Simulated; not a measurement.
Values are calculated unless marked as measured or tabulated.
Polarisability of neutral hassium, [Rn] 5f14 6d6 7s2, at imaginary frequency. Level of theory: non-relativistic Kohn-Sham, LB94 model potential, spin-unpolarised, spherical densities, point nucleus; relativity is left out, which matters for an element this heavy (a radial shooting solver on a logarithmic mesh with Libxc functionals). Response by self-consistent Sternheimer equations with the Hartree and adiabatic LDA kernel.

w (hartree),alpha1(iw) (bohr^3)
0.00266,74.41
0.0143,73.97
0.0360,71.63
0.0697,65.13
0.118,53.63
0.186,39.89
0.280,27.83
0.413,18.93
0.605,12.72
0.892,8.320
1.35,5.145
2.12,2.895
3.59,1.419
6.94,0.5536
17.5,0.1286

Static values: alpha1 = 74.42 bohr^3 (11.03 angstrom^3; uncoupled 156.6). C6 = 922.0, triple-dipole C9 = 46640 atomic units. One-pole (London) frequency 4 C6 / (3 alpha1^2) = 0.222 hartree, against 0.307 for minus the highest occupied eigenvalue. Recommended static value: 36 bohr^3 (Schwerdtfeger and Nagle, 2023 table).

Beside tabulated values, note that spin-unpolarised runs miss the spin-polarisation part of the exchange energy of open shells.

Cost: the calculation behind this took 1.1 s on one thread (processor not recorded).
